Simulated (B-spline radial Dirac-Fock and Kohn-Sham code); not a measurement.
# Ionisation of each subshell: Db⁹³⁺

System: Db⁹³⁺ in the configuration [Ne] 3s2 (predicted ground configuration); nuclear rms radius 5.9599 fm (A = 268).

Method: Dirac-Fock (average of configuration) total-energy differences with a finite nucleus, the Breit interaction including its frequency dependence, and self-energy and vacuum-polarisation corrections. Computed with a radial finite-basis atomic code. The model has no electron correlation. Energies are counted from the vacuum level.

All terms are in eV, carry their sign (relaxation lowers the binding energy) and add up to the binding energy; ⟨r⟩ is the mean radius of the orbital in the initial state.

```
  subshell  −ε (Koopmans)  relaxation    Breit  self-energy  vacuum polarisation  binding energy  ⟨r⟩ (bohr)
    K (1s)       172448.2      -36.87  -740.47      -603.05               186.69               ?       0.011
   L1 (2s)        41968.7       -5.17   -94.99      -112.31                34.35         41790.6       0.045
L2 (2p1/2)        41087.8       -8.82  -162.48       -20.12                 6.88         40903.3       0.036
L3 (2p3/2)        33309.3       -4.52   -69.90       -11.77                -0.72         33222.4       0.047
   M1 (3s)        16921.0       -0.35   -24.84       -30.23                 9.40         16875.0       0.112
```

Q: Which binding energy belongs in the row of K (1s)?

A: 171254.6 eV, the sum of the terms in that row (to rounding).

For the deepest level, K (1s), the Breit terms make up -0.432 % of the binding energy, QED -0.243 % and orbital relaxation -0.022 %.

Spin-orbit splittings: 2p 7680.9 eV.

Going to the tabulated ground configuration of the next ion removes an electron from M1 (3s), computed at 16875.0 eV. NIST lists 16900 ± 400 eV as the ionisation energy of this species (theoretical), +25.01 eV from the computed value, within the stated uncertainty.
